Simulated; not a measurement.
All-electron atom: the indium ion In4+ in [Kr] 4d8 5s1 (not the ground configuration).

All-electron calculation, scalar-relativistic Kohn-Sham, BLYP, spin-polarised, spherical densities, finite nucleus; open shells are filled with parallel spins first (spin-orbit coupling, left out, can overturn this in heavy ions); Fermi nuclear charge, rms radius 4.6156 fm. Program: a radial shooting solver on a logarithmic mesh with Libxc functionals.

Energy parts (hartree):
total: -5877.37199
kinetic: 6126.29971
electron-nucleus: -14119.61427
Hartree: 2274.24074
exchange-correlation: -158.29817

Orbitals (lengths in bohr, moments of r in powers of bohr; r(max) is where P^2 peaks):
| orbital | occ. | eigenvalue (hartree) | <1/r> | <r> | r(max) |
|---|---|---|---|---|---|
| 1s up | 1 | -1022.144 | 51.85 | 0.02971 | 0.01922 |
| 1s down | 1 | -1022.142 | 51.85 | 0.02971 | 0.01922 |
| 2s up | 1 | -154.8402 | 11.82 | 0.1285 | 0.1086 |
| 2s down | 1 | -154.8198 | 11.82 | 0.1285 | 0.1086 |
| 2p up | 3 | -139.2087 | 11.38 | 0.1122 | 0.08691 |
| 2p down | 3 | -139.1927 | 11.38 | 0.1122 | 0.08690 |
| 3s up | 1 | -31.04950 | 4.182 | 0.3486 | 0.3155 |
| 3s down | 1 | -31.03796 | 4.182 | 0.3486 | 0.3155 |
| 3p up | 3 | -25.93248 | 3.983 | 0.3471 | 0.3087 |
| 3p down | 3 | -25.91954 | 3.983 | 0.3471 | 0.3088 |
| 3d up | 5 | -17.98803 | 3.755 | 0.3242 | 0.2580 |
| 3d down | 5 | -17.96921 | 3.755 | 0.3242 | 0.2581 |
| 4s up | 1 | -6.42190 | 1.651 | 0.8394 | 0.7669 |
| 4s down | 1 | -6.34871 | 1.653 | 0.8387 | 0.7663 |
| 4p up | 3 | -4.87426 | 1.503 | 0.9052 | 0.8107 |
| 4p down | 3 | -4.79968 | 1.505 | 0.9046 | 0.8101 |
| 4d up | 5 | -2.61021 | 1.219 | 1.086 | 0.9084 |
| 4d down | 3 | -2.53496 | 1.219 | 1.087 | 0.9078 |
| 5s up | 1 | -1.77973 | 0.6434 | 2.028 | 1.860 |
| 5s down | 0 | -1.72431 | 0.6346 | 2.053 | 1.872 |

The highest occupied level is 5s up at -48.429 eV. The electron density at the nucleus is 1.796e+05 e/bohr^3 (large components only). Summed over all electrons, <r^2> = 25.33 bohr^2, which gives a Langevin (diamagnetic) susceptibility term of -20.1 x 10^-6 cm^3/mol. The density falls to 0.001 e/bohr^3 at r = 3.21 bohr. The spin density at the nucleus is 56.60 e/bohr^3 (1s 0.17, 2s -1.04, 3s 0.34, 4s -1.06, 5s 58.20). Spin moment in Bohr magnetons: 3.

Cost: the calculation behind this took 0.16 s (wall time) on one thread (processor not recorded).
